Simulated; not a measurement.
The numbers below are computed, except where a source is named.
All-electron atom: the manganese ion Mn2+ in [Ne] 3s1 3p6 3d5 4f1 (not the ground configuration).

Level of theory: scalar-relativistic Kohn-Sham, MS2 meta-GGA, spin-unpolarised, spherical densities, finite nucleus; meta-GGA in the generalised Kohn-Sham scheme; Fermi nuclear charge, rms radius 3.7057 fm (a radial shooting solver on a logarithmic mesh with Libxc functionals).

Energy parts (eV):
total: -31389.869
kinetic: 31737.293
electron-nucleus: -74227.174
Hartree: 12483.601
exchange-correlation: -1383.588

Orbitals (lengths in bohr, moments of r in powers of bohr):
| orbital | occ. | eigenvalue (eV) | <r^4> | <r^2> |
|---|---|---|---|---|
| 1s | 2 | -6481.731 | 0.00006386 | 0.004979 |
| 2s | 2 | -785.6672 | 0.01462 | 0.09144 |
| 2p | 6 | -667.9127 | 0.01143 | 0.07492 |
| 3s | 1 | -120.0507 | 1.048 | 0.8115 |
| 3p | 6 | -87.2510 | 1.437 | 0.9187 |
| 3d | 5 | -36.9478 | 3.967 | 1.341 |
| 4f | 1 | -6.1421 | 2158 | 38.32 |

The highest occupied level is 4f at -6.142 eV. The density falls to 0.001 e/bohr^3 at r = 3.20 bohr. Summed over all electrons, <r^2> = 51.98 bohr^2, which gives a Langevin (diamagnetic) susceptibility term of -41.2 x 10^-6 cm^3/mol.

Run time: the run behind this took 0.08 s (wall time) on one thread (processor not recorded).
